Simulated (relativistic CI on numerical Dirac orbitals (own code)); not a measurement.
**Ions with 91 electrons, Pa to Lr12+**

Method of calculation: Dirac-Coulomb-Breit CI, orbitals from a KLI potential per configuration, QED by a radiative potential, valence Slater integrals scaled by 0.9, P86 correlation energy added to each configuration (own radial code, finite nucleus).

CI space (outside the closed core [Xe] 4f14 5d10 6p6): 5f5 6s2, 5f2 6s2 6d 7s2, 5f3 6s2 7s2, 5f4 6s2 7s, 5f5 7s2. The list is cut by size and lacks configurations that can hold low levels.

Energies above each ion's lowest level, in eV. Levels are followed by their leading LS label, which can pass from one level to another where the coupling changes.

| Ion | 5f5 6s2 6H°_5/2 | 5f5 6s2 6H°_7/2 | 5f5 6s2 6H°_9/2 | 5f5 6s2 6F°_3/2 | 5f5 6s2 6F°_1/2 | 5f5 6s2 6H°_11/2 | 5f5 6s2 6F°_5/2 |
| --- | --- | --- | --- | --- | --- | --- | --- |
| Pa |  |  |  |  |  |  |  |
| U+ |  |  |  |  |  |  |  |
| Np2+ | 0 | 0.25435 | 0.51412 | 0.75843 | 0.7602 | 0.76379 | 0.79644 |
| Pu3+ | 0 | 0.35269 | 0.69587 | 0.92553 | 0.94441 | 1.0107 | 0.94964 |
| Am4+ | 0 | 0.46595 | 0.89895 | 1.0918 | 1.1334 | 1.2785 | 1.0946 |
| Cm5+ | ? | ? | ? | ? | ? | ? | ? |
| Bk6+ | 0 | 0.74803 | 1.3823 | 1.4527 | 1.555 | 1.8869 | 1.398 |
| Cf7+ | 0 | 0.92029 | 1.6657 | 1.6554 | 1.7946 | 2.2278 | 1.569 |
| Es8+ | 0 | 1.1148 | 1.9774 | 1.8761 | 2.0556 | 2.5914 | 1.7584 |
| Fm9+ | 0 | 1.3321 | 2.3168 | 2.1166 | 2.3388 | 2.9757 | 1.9689 |
| Md10+ | 0 | 1.5727 | 2.6832 | 2.3779 | 2.6446 | 3.3786 | 2.2023 |
| No11+ | 0 | 1.8367 | 3.0753 | 2.6608 | 2.9733 | 3.7984 | 5.1833 |
| Lr12+ | 0 | 2.1244 | 3.4919 | 2.9661 | 3.3249 | 4.2343 | 5.7558 |

Question: Fill in the row of Cm5+.

Answer: 5f5 6s2 6H°_5/2 0, 5f5 6s2 6H°_7/2 0.59705, 5f5 6s2 6H°_9/2 1.1271, 5f5 6s2 6F°_3/2 1.2659, 5f5 6s2 6F°_1/2 1.3355, 5f5 6s2 6H°_11/2 1.5703, 5f5 6s2 6F°_5/2 1.2417 (eV).

In the calculation the lowest level changes from 5f2 6s2 6d 7s2 4K_11/2 to 5f3 6s2 7s2 4I°_9/2 at U+; from 5f3 6s2 7s2 4I°_9/2 to 5f5 6s2 6H°_5/2 at Np2+.

Between Z = 100 and 103 the energy of 5f5 6s2 6H°_7/2 follows a local power law Z^15.8. For orientation: electrostatic splittings inside a shell grow about linearly with the screened charge, excitations that change n as its square, and fine structure as its fourth power; written in Z itself the exponents are larger, since the screened charge grows faster in proportion.

The members near neutrality are the least accurate: they can be off by several eV, miss lower levels of configurations outside the list, or start from a wrong lowest level.

Time and hardware: 13 timed runs behind this needed 0.96 to 2 s of wall time each (median 1.1 s), on one thread (processor not recorded).
